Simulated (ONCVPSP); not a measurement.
Plane-wave convergence, ONCV potential for lawrencium

ONCVPSP 4.0.1 input, shortened (lines: element, Z, core and valence counts, functional; n l f; lmax; l rc ep ncon nbas qcut; lloc lpopt rc5 dvloc0; l nproj debl; icmod fcfact rcfact), PBEsol, fully relativistic:

```
  Lr 103.00   13    3  -116133      upf
    1    0    2.00
    2    0    2.00
    2    1    6.00
    3    0    2.00
    3    1    6.00
    3    2   10.00
    4    0    2.00
    4    1    6.00
    4    2   10.00
    4    3   14.00
    5    0    2.00
    5    1    6.00
    5    2   10.00
    5    3   14.00
    6    0    2.00
    6    1    6.00
    3
    0    1.75    0.00    4    7    7.10
    1    2.55    0.00    4    9    4.60
    2    2.66    0.47    5    8    3.90
    3    1.30    0.00    5    9   15.00
    4    5    0.90    1.00
    0    3    1.60
    1    1    0.30
    2    1    1.60
    3    3    1.10
    0    0.00    0.00
```

Open shells are filled in proportion to 2j + 1.

In the s channel the program set the typed energies aside and used -3.544, 0.050, 1.650 Ha. In the d channel the program set the typed energies aside and used -0.849 Ha (j = l + 1/2; the other j can differ). In the f channel the program set the typed energies aside and used -1.323, 0.250, 1.350 Ha (j = l + 1/2; the other j can differ).

Task: For each optimised wave give the share of its norm inside rc, the residual kinetic energy above qcut (Ha) and the cutoffs (Ha) for errors of 10, 1, 0.1 and 0.01 mHa per electron.

Result:

```csv
wave,norm inside rc,residual KE,10 mHa,1 mHa,0.1 mHa,0.01 mHa
6s,0.927,5.5e-06,15.2,19.0,21.9,24.4
s projector 2,0.028,5.5e-06,11.6,17.1,21.1,24.3
s projector 3,0.038,1.7e-05,13.8,18.9,22.7,27.3
6p j=3/2,0.955,4.3e-07,5.3,6.9,8.2,9.2
6p j=1/2,0.990,5.0e-05,7.0,8.6,10.1,27.4
d projector 1 j=5/2,0.711,4.6e-04,5.3,7.1,11.1,23.5
d projector 1 j=3/2,0.756,1.2e-03,5.9,7.8,21.3,28.8
5f j=7/2,0.796,1.2e-07,68.9,81.7,92.1,100.5
f projector 2 j=7/2,0.048,7.1e-08,56.2,72.5,85.7,96.1
f projector 3 j=7/2,0.033,1.3e-07,56.5,73.2,86.8,97.7
5f j=5/2,0.818,1.6e-07,70.1,82.9,93.0,101.2
f projector 2 j=5/2,0.045,9.2e-08,57.1,73.4,86.5,97.0
f projector 3 j=5/2,0.033,1.7e-07,57.5,74.2,87.7,98.6
```

The occupied waves need 83 Ha and 93 Ha for 1 and 0.1 mHa. Note: ghosts flagged at negative energy: s at -531.0 eV, p3/2 at -254.5 eV, d5/2 at -83.5 eV, p1/2 at -196.0 eV, d3/2 at -68.0 eV; no localised positive-energy state flagged. A true bound ghost makes a file unfit for plane-wave use. 2 of 4 tests not solved or not reliable.

The ONCVPSP run behind this took 15 s of wall time on one thread (processor not recorded).
